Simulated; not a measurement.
A set of 12 reactions (redistribution), with CCSD(T)/CBS values in kJ/mol:

```tsv
reaction	ΔE
`C=C([SiH3])NBF` + `F[B](F)[AlH2]` → `FBB(F)F` + `C=C([SiH3])[NH][AlH2]`	38.9
`OBN[SiH3]` + `F[BH][AlH][F]` → `O[BH][AlH][F]` + `FBN[SiH3]`	-20.3
`[Cl][Ga]([Cl])[Br]` + `C=[CH][InH2]` → `C=[CH][Ga]([Cl])[Cl]` + `[Br][InH2]`	-58.9
`CNB(C)O` + `C[SiH](O)S` → `CB(O)S` + `CN[SiH](C)O`	42.7
`[Cl][AlH][GeH3]` + `BCCl` → `B[CH2][GeH3]` + `[Cl][AlH][Cl]`	-213.6
`OB[SiH2][SiH2]F` + `C[SiH2]C(F)S` → `OBC(F)S` + `C[SiH2][SiH2][SiH2]F`	-43.6
`N[Si](O)(F)Cl` + `[Cl][Sn][Br]` → `N[Si](F)(Cl)Cl` + `[OH][Sn][Br]`	84.0
`O[SiH2][Si](O)(F)F` + `B[SiH2]F` → `O[SiH2][SiH2]F` + `B[Si](O)(F)F`	-0.5
`[SH][Al]([Cl])[Br]` + `[NH2][Mg][NH2]` → `[NH2][Al]([SH])[Cl]` + `[NH2][Mg][Br]`	-85.3
`[AlH2][CH2][CH2][GeH3]` + `[Cl][Al]([Cl])[I]` → `[Cl][Al]([Cl])[GeH3]` + `[AlH2][CH2]CI`	125.2
`N[Si](O)(F)Cl` + `N[SiH2]S[SiH2]F` → `N[Si](N)(F)Cl` + `O[SiH2]S[SiH2]F`	-2.9
`O=C([SiH3])BO` + `BC[SiH2]S` → `BC[SiH2]BO` + `O=C([SiH3])S`	74.7
```

Gas-phase electronic energies from the program, PBE0-D4/def2-TZVP geometries. CBS: MP2 limit from def2 TZ/QZ plus the TZ coupled-cluster correction, frozen cores. This one scheme is used for every species. DFT in def2-TZVPP. def2 core potentials past Kr. For Br, Ga, Ge, I, In, Mg, Sn outer-core shells are correlated without core-valence functions, which leaves a few kJ/mol of doubt a bond. Scalar relativity is left out up to krypton. One conformer a species, not always the lowest.

Q: Give the mean, mean absolute and largest difference (level minus CCSD(T)/CBS, kJ/mol) for: r2SCAN-D4, PBE0-D4, ωB97X-V, ωB97M-V, B2PLYP, PBE, r2SCAN, HF/def2-TZVPP, CCSD/def2-TZVPP, CCSD(T)/def2-TZVPP, HF/def2-QZVPP, SCS-MP2/def2-QZVPP, MP2/CBS(def2), CCSD/CBS(def2). (Estimate.)

A: Computed: 
| level | mean | mean absolute | largest |
| --- | --- | --- | --- |
| r2SCAN-D4 | -1.8 | 3.7 | -18.8 |
| PBE0-D4 | 0.0 | 5.1 | -14.7 |
| ωB97X-V | 0.1 | 2.3 | 8.2 |
| ωB97M-V | 0.8 | 1.7 | -4.1 |
| B2PLYP | -0.6 | 2.3 | -5.3 |
| PBE | -1.1 | 8.4 | -27.8 |
| r2SCAN | -1.7 | 3.8 | -18.7 |
| HF/def2-TZVPP | 1.8 | 8.5 | -24.5 |
| CCSD/def2-TZVPP | 0.8 | 2.3 | 7.2 |
| CCSD(T)/def2-TZVPP | 0.3 | 1.4 | 8.6 |
| HF/def2-QZVPP | 1.6 | 8.5 | -25.3 |
| SCS-MP2/def2-QZVPP | 0.0 | 2.6 | -6.7 |
| MP2/CBS(def2) | -0.5 | 3.0 | -12.9 |
| CCSD/CBS(def2) | 0.6 | 1.8 | 6.0 |

The largest T1 diagnostic in the set is 0.017, for `O=C([SiH3])S` (customary mark 0.02).

CCSD(T)/CBS is a level of theory with its own doubt, and the functionals carry their triple-zeta basis error, so these figures describe this set and don't rank the functionals.

Wall times of runs on species here (3 to 14 atoms): PBE0-D4/def2-TZVPP single point (47 runs), 0.9 to 8.6 s each on 2 to 4 threads, plus one NVIDIA H100 GPU for one of the runs; wB97X-V/def2-TZVPP single point (47 runs), 2.5 to 18 s each on 2 to 4 threads, plus one NVIDIA H100 GPU for one of the runs; CCSD(T)/def2-QZVPP single point (3 runs), 18 to 28 s each on 2 to 4 threads, plus one NVIDIA H100 GPU for one of the runs; PBE0-D4/def2-TZVP vibrational analysis (35 runs), 11 s to 3.7 min each on 2 to 4 threads. They ran on various AMD EPYC, Arm Neoverse and Intel Xeon processors (where recorded). Some hosts and some GPUs were shared, so the times are rough. The program was a development build.
